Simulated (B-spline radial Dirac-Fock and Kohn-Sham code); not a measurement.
These are calculated numbers from a radial B-spline solver; the model is Dirac-Fock orbitals of the configuration average with a finite nucleus.

Question: This computed X-ray form factor belongs to an atom or ion in its tabulated ground configuration. Which?

```
sin θ/λ (Å⁻¹)     f₀
          0.4  8.958
          0.5  8.934
          0.7  8.872
          0.8  8.834
          1.2  8.632
          1.6  8.360
          1.8  8.200
            4  5.880
            5  4.795
```

Answer: Au⁷⁰⁺, with 9 electrons in [He] 2s2 2p5. f₀ tends to the number of electrons as s goes to zero, which the first rows give only roughly, and the rate of fall reflects the nuclear charge, 79.

Question: This computed X-ray form factor belongs to an atom or ion in its tabulated ground configuration. Which?

```
sin θ/λ (Å⁻¹)      f₀
         0.13  43.243
         0.19  42.409
         0.23  41.703
         0.34  39.242
         0.41  37.378
         0.61  31.530
         0.73  28.131
          1.9  12.910
         2.79   7.808
```

Answer: Dy²²⁺, with 44 electrons in [Kr] 4d8. f₀ tends to the number of electrons as s goes to zero, which the first rows give only roughly, and the rate of fall reflects the nuclear charge, 66.

Question: This computed X-ray form factor belongs to an atom or ion in its tabulated ground configuration. Which?

```
sin θ/λ (Å⁻¹)      f₀
         0.45  17.716
          0.7  17.326
          0.8  17.128
          0.9  16.908
          1.8  14.220
            3  10.269
          3.5   8.958
            4   7.917
            6   5.659
```

Answer: Am⁷⁷⁺, with 18 electrons in [Ne] 3s2 3p6. f₀ tends to the number of electrons as s goes to zero, which the first rows give only roughly, and the rate of fall reflects the nuclear charge, 95.

Question: This computed X-ray form factor belongs to an atom or ion in its tabulated ground configuration. Which?

| sin θ/λ (Å⁻¹) | f₀ |
| --- | --- |
| 0.1 | 74.346 |
| 0.25 | 71.086 |
| 0.4 | 65.739 |
| 0.6 | 57.076 |
| 0.8 | 48.591 |
| 0.9 | 44.822 |
| 1.1 | 38.453 |
| 1.2 | 35.804 |
| 4 | 10.911 |

Answer: Rf²⁹⁺, with 75 electrons in [Xe] 4f14 5d7. f₀ tends to the number of electrons as s goes to zero, which the first rows give only roughly, and the rate of fall reflects the nuclear charge, 104.
